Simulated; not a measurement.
Relaxation of C2H7ClFGa (12 atoms, charge 0, multiplicity 1), to a largest force component of 0.03 eV/Å in at most 50 steps.

These are results of RKS PBE/def2-SVP, not measurements.

```xyz
12
Properties=species:S:1:pos:R:3
Ga -0.117 0.099 0.151
C 0.019 0.144 2.128
H -0.912 -0.195 2.631
H 0.890 -0.434 2.502
H 0.193 1.194 2.444
Cl 1.831 0.157 -0.851
C -1.712 0.163 -0.997
H -2.261 -0.795 -0.890
H -2.389 0.985 -0.691
H -1.424 0.293 -2.058
F -0.315 -2.648 1.033
H -0.116 -2.137 1.787
```

Where does it end, and by what steps?

It converged. After 27 steps the energy has fallen by 0.454 eV; H12 moved furthest, 1.72 Å.

```json
{"step": "0", "energy less start (eV)": "0.0000", "largest force component (eV/Å)": "0.368", "accepted": "yes"}
{"step": "1", "energy less start (eV)": "-0.0478", "largest force component (eV/Å)": "0.697", "accepted": "yes"}
{"step": "2", "energy less start (eV)": "-0.0959", "largest force component (eV/Å)": "0.398", "accepted": "yes"}
{"step": "3", "energy less start (eV)": "-0.1058", "largest force component (eV/Å)": "0.077", "accepted": "yes"}
{"step": "4", "energy less start (eV)": "-0.1087", "largest force component (eV/Å)": "0.195", "accepted": "yes"}
{"step": "5", "energy less start (eV)": "-0.0990", "largest force component (eV/Å)": "0.490", "accepted": "no"}
{"step": "6", "energy less start (eV)": "-0.1102", "largest force component (eV/Å)": "0.034", "accepted": "yes"}
{"step": "7", "energy less start (eV)": "-0.1111", "largest force component (eV/Å)": "0.045", "accepted": "yes"}
{"step": "8", "energy less start (eV)": "-0.1104", "largest force component (eV/Å)": "0.422", "accepted": "no"}
{"step": "9", "energy less start (eV)": "-0.1123", "largest force component (eV/Å)": "0.082", "accepted": "yes"}
{"step": "10", "energy less start (eV)": "-0.1130", "largest force component (eV/Å)": "0.252", "accepted": "yes"}
{"step": "11", "energy less start (eV)": "-0.1140", "largest force component (eV/Å)": "0.212", "accepted": "yes"}
{"step": "12", "energy less start (eV)": "-0.1117", "largest force component (eV/Å)": "0.605", "accepted": "no"}
{"step": "13", "energy less start (eV)": "-0.1163", "largest force component (eV/Å)": "0.202", "accepted": "yes"}
{"step": "14", "energy less start (eV)": "-0.1185", "largest force component (eV/Å)": "0.339", "accepted": "yes"}
{"step": "15", "energy less start (eV)": "-0.1156", "largest force component (eV/Å)": "0.780", "accepted": "no"}
{"step": "16", "energy less start (eV)": "-0.1227", "largest force component (eV/Å)": "0.230", "accepted": "yes"}
{"step": "17", "energy less start (eV)": "-0.1274", "largest force component (eV/Å)": "0.212", "accepted": "yes"}
{"step": "18", "energy less start (eV)": "-0.1348", "largest force component (eV/Å)": "0.312", "accepted": "yes"}
{"step": "19", "energy less start (eV)": "-0.1478", "largest force component (eV/Å)": "0.744", "accepted": "yes"}
{"step": "20", "energy less start (eV)": "-0.1870", "largest force component (eV/Å)": "0.229", "accepted": "yes"}
{"step": "21", "energy less start (eV)": "-0.2288", "largest force component (eV/Å)": "1.173", "accepted": "yes"}
{"step": "22", "energy less start (eV)": "-0.2990", "largest force component (eV/Å)": "1.414", "accepted": "yes"}
{"step": "23", "energy less start (eV)": "-0.4032", "largest force component (eV/Å)": "0.699", "accepted": "yes"}
{"step": "24", "energy less start (eV)": "-0.4286", "largest force component (eV/Å)": "0.560", "accepted": "yes"}
{"step": "25", "energy less start (eV)": "-0.4468", "largest force component (eV/Å)": "0.136", "accepted": "yes"}
{"step": "26", "energy less start (eV)": "-0.4518", "largest force component (eV/Å)": "0.046", "accepted": "yes"}
{"step": "27", "energy less start (eV)": "-0.4535", "largest force component (eV/Å)": "0.024", "accepted": "yes"}
```

```xyz
12
Properties=species:S:1:pos:R:3
Ga -0.349 -0.172 0.503
C -0.117 0.399 2.368
H -1.043 0.230 2.952
H 0.718 -0.152 2.840
H 0.116 1.483 2.399
Cl 1.689 -0.733 -0.435
C -1.724 0.068 -0.883
H -2.513 -0.703 -0.764
H -2.199 1.066 -0.805
H -1.272 -0.038 -1.887
F -0.245 -2.395 0.670
H 0.625 -2.229 0.232
```

Whether the end is a true minimum wasn't checked by a vibrational analysis.

The run took 69 s on 4 threads of AMD EPYC 7R43 64-Core Processor (Zen 3), with other jobs on the host, peak memory 0.21 GiB.
